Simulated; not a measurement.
Starting geometry of a relaxation: [H7Si3]+ (intended: bonds 7 H–Si, 2 Si–Si), torsions set: Si1-Si2-Si3-H8 = 0 deg, H4-Si1-Si2-Si3 = 120 deg.

```xyz
10

Si     2.0036     0.7145    -0.4654
Si    -0.0250    -0.4785    -0.6795
Si    -1.7043    -0.2389     0.9884
H      3.4042     0.2794    -0.3622
H      2.1770     2.1712    -0.4317
H     -0.3736    -0.0212    -2.0417
H      0.5448    -1.8322    -0.8575
H     -1.1775     0.6929     1.9792
H     -1.9508    -1.5645     1.5502
H     -2.8987     0.2772     0.3199
```
Charge +1, spin multiplicity 1.

Problem. What does the optimisation end at, by PBE/def2-TZVP, restricted?

Solution. After 19 energy evaluations the energy has fallen by 84.3 kJ/mol and it rearranges. Against the intended bonding: Newly counted as bonds: Si1–H8 (4.01 → 1.69 Å). The end point (C2v): minimum.

Final geometry:
```xyz
10

Si     1.2231     0.6733     0.0544
Si    -0.0310    -0.7558    -1.3027
Si    -1.2056    -0.2631     0.6555
H      2.2734     0.1287     0.9555
H      1.2261     2.1402    -0.1911
H     -0.5816    -0.1108    -2.5204
H      0.4873    -2.1444    -1.3723
H      0.0269     0.7294     1.2449
H     -1.1764    -1.2005     1.8097
H     -2.2426     0.8030     0.6664
```

Bonds are judged by distance (1.2 times the sum of covalent radii, 1.32 for bridging hydrogen, 1.5 where pieces are held stiffly; atoms across a flat four-ring of two O, N, S or halogen bridges, and doubly bridged s-block atoms, are not joined).
